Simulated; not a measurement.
Consider the formal exchange of groups at a C–B bond: `NBCBr` + `C#C[SiH3]` → `[SiH3]C#CCBr` + `BN`.

Computed with an electronic-structure code on PBE0-D4/def2-TZVP structures; ΔE is electronic, products minus reactants. CCSD(T)/CBS is the MP2 limit (def2-TZVPP, def2-QZVPP) plus CCSD(T) − MP2 in def2-TZVPP, frozen cores. This one scheme is used for every species. Functionals use def2-TZVPP. B3LYP here is the variant with VWN-RPA as its local correlation; programs differ in this. For Br outer-core shells are correlated without core-valence functions, which leaves a few kJ/mol of doubt a bond. Scalar relativity is left out up to krypton. One conformer a species, not always the lowest.

| level | ΔE (kcal/mol) | difference from CCSD(T)/CBS |
| --- | --- | --- |
| PBE-D4 | 8.0 | -2.3 |
| r2SCAN-D4 | 9.0 | -1.3 |
| PBE0-D4 | 8.6 | -1.7 |
| B3LYP-D4 | 8.2 | -2.1 |
| ωB97X-V | 9.4 | -0.9 |
| ωB97M-V | 10.0 | -0.3 |
| B2PLYP | 8.4 | -1.9 |
| PBE | 7.8 | -2.5 |
| r2SCAN | 9.0 | -1.3 |
| PBE0 | 8.4 | -1.9 |
| B3LYP | 7.8 | -2.5 |
| HF/def2-TZVPP | 8.7 | -1.6 |
| MP2/def2-TZVPP | 8.7 | -1.6 |
| SCS-MP2/def2-TZVPP | 8.3 | -2.0 |
| CCSD/def2-TZVPP | 9.7 | -0.6 |
| CCSD(T)/def2-TZVPP | 9.6 | -0.7 |
| HF/def2-QZVPP | 8.6 | -1.7 |
| MP2/def2-QZVPP | 9.1 | -1.2 |
| SCS-MP2/def2-QZVPP | 8.7 | -1.6 |
| HF/CBS(def2) | 8.6 | -1.7 |
| MP2/CBS(def2) | 9.4 | -0.9 |
| CCSD/CBS(def2) | 10.4 | 0.1 |
| CCSD(T)/CBS | 10.3 | 0 |

Largest T1 diagnostic among the species: 0.013.

CCSD(T)/CBS has its own doubt, a few kJ/mol and more with outer-core shells, so smaller differences from it don't rank the levels.

Wall-clock times of runs on species here (6 to 10 atoms): PBE-D4/def2-TZVPP single point (4 runs), 0.7 to 2.8 s each; r2SCAN-D4/def2-TZVPP single point (4 runs), 1.1 to 6 s each; PBE0-D4/def2-TZVP relaxation (4 runs), 3.3 to 34 s each; CCSD(T)/def2-TZVPP single point (4 runs), 2.1 s to 4.1 min each. They ran on 2 to 4 threads of Arm Neoverse V1 (where recorded). Some hosts were shared with other jobs. The program was a development build.
